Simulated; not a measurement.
Results of a calculation; reference values are marked as such.
F II, 8 electrons, occupied as [He] 2s2 2p4.

Level of theory: scalar-relativistic Kohn-Sham, PBE, spin-polarised, spherical densities, finite nucleus; open shells are filled with parallel spins first; Fermi nuclear charge, rms radius 2.8976 fm (a radial shooting solver on a logarithmic mesh with Libxc functionals).

Energy parts (eV):
| part | energy |
|---|---|
| total | -2696.755 |
| kinetic | 2695.529 |
| electron-nucleus | -6321.782 |
| Hartree | 1195.964 |
| exchange-correlation | -266.465 |

Orbitals (lengths in bohr, moments of r in powers of bohr; r(90%) holds 90 % of the orbital's charge):
orbital  occ.  eigenvalue (eV)  <1/r>     <r^4>  r(90%)    <r^2>
1s up       1        -684.4313  8.625  0.004629   0.316  0.04206
1s down     1        -682.8184  8.638  0.004578   0.315  0.04186
2s up       1         -48.9697  1.529     2.289    1.52    1.095
2s down     1         -45.0210  1.497     2.549    1.56    1.146
2p up       3         -29.9065  1.392     3.379    1.65    1.199
2p down     1         -25.9647  1.348     4.244    1.74    1.323

The highest occupied level is 2p down at -25.965 eV. For comparison, the ionisation energy in NIST's Atomic Spectra Database is 34.971 eV (measured). In exact Kohn-Sham theory the highest level is minus the ionisation energy, but local and semilocal functionals leave it too shallow, through self-interaction and a potential that decays too fast; potentials with the right tail come closer. Spin moment in Bohr magnetons: 2. The spin density at the nucleus is -0.0228 e/bohr^3 (1s -0.6391, 2s 0.6163). Summed over all electrons, <r^2> = 7.242 bohr^2, which gives a Langevin (diamagnetic) susceptibility term of -5.74 x 10^-6 cm^3/mol.

Run time: the run behind this needed 0.15 s of wall time on one thread (processor not recorded).
